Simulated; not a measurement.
All-electron atom: Fl in [Rn] 5f14 6d10 7s2 7d2 (a chosen configuration; the ground configuration is not known).

All-electron calculation, Dirac Kohn-Sham, LDA (Slater exchange, Perdew-Wang correlation), spin-unpolarised, spherical densities, finite nucleus; open shells are shared between the two j in proportion to 2j + 1; Fermi nuclear charge, rms radius 6.1 fm (estimated from 0.836 A^(1/3) + 0.57 fm). Program: a radial shooting solver on a logarithmic mesh with Libxc functionals.

Energy parts (eV):
part                       energy
total                 -1352990.88
kinetic                1971202.72
electron-nucleus      -3783479.80
Hartree                 478469.35
exchange-correlation    -19183.15

Orbitals (lengths in bohr, moments of r in powers of bohr; r(max) is where P^2 peaks):
| orbital | occ. | eigenvalue (eV) | <r^4> | r(max) |
|---|---|---|---|---|
| 1s1/2 | 2 | -200784.1 | 5.579e-08 | 0.005027 |
| 2s1/2 | 2 | -41163.14 | 6.588e-06 | 0.03345 |
| 2p1/2 | 2 | -40223.21 | 3.364e-06 | 0.02145 |
| 2p3/2 | 4 | -28223.48 | 0.00001082 | 0.03386 |
| 3s1/2 | 2 | -11079.87 | 0.0002389 | 0.09667 |
| 3p1/2 | 2 | -10595.15 | 0.0001903 | 0.08755 |
| 3p3/2 | 4 | -7685.474 | 0.0004405 | 0.1115 |
| 3d3/2 | 4 | -6899.720 | 0.0002637 | 0.08411 |
| 3d5/2 | 6 | -6413.991 | 0.0003247 | 0.08991 |
| 4s1/2 | 2 | -3197.164 | 0.004480 | 0.2143 |
| 4p1/2 | 2 | -2954.494 | 0.004269 | 0.2082 |
| 4p3/2 | 4 | -2120.549 | 0.008760 | 0.2519 |
| 4d3/2 | 4 | -1737.133 | 0.008230 | 0.2378 |
| 4d5/2 | 6 | -1605.166 | 0.009746 | 0.2489 |
| 4f5/2 | 6 | -1102.283 | 0.007848 | 0.2027 |
| 4f7/2 | 8 | -1063.216 | 0.008487 | 0.2074 |
| 5s1/2 | 2 | -850.3178 | 0.06388 | 0.4257 |
| 5p1/2 | 2 | -739.8166 | 0.06887 | 0.4283 |
| 5p3/2 | 4 | -496.9123 | 0.1401 | 0.5101 |
| 5d3/2 | 4 | -334.5859 | 0.1820 | 0.5254 |
| 5d5/2 | 6 | -300.6654 | 0.2174 | 0.5481 |
| 6s1/2 | 2 | -167.9767 | 1.065 | 0.8379 |
| 6p1/2 | 2 | -126.9370 | 1.384 | 0.8751 |
| 5f5/2 | 6 | -108.0765 | 0.4355 | 0.5842 |
| 5f7/2 | 8 | -100.6890 | 0.4803 | 0.5964 |
| 6p3/2 | 4 | -74.1176 | 3.342 | 1.067 |
| 6d3/2 | 4 | -26.6403 | 9.869 | 1.255 |
| 6d5/2 | 6 | -22.2133 | 13.25 | 1.330 |
| 7s1/2 | 2 | -21.7626 | 36.80 | 1.875 |
| 7p1/2 | 0 | -12.5162 | 77.41 | 2.142 |
| 7p3/2 | 0 | -7.0118 | 253.5 | 2.798 |
| 7d3/2 | 0.8 | -1.2873 | 4259 | 5.416 |
| 7d5/2 | 1.2 | -1.1665 | 5194 | 5.785 |

The highest occupied level is 7d5/2 at -1.167 eV. The configuration is held as typed, so some empty levels lie below it. Summed over all electrons, <r^2> = 170.0 bohr^2, which gives a Langevin (diamagnetic) susceptibility term of -135 x 10^-6 cm^3/mol. The electron density at the nucleus is 4.175e+07 e/bohr^3. The density falls to 0.001 e/bohr^3 at r = 5.14 bohr.

Cost: the calculation behind this took 0.23 s of wall time on one thread (processor not recorded).
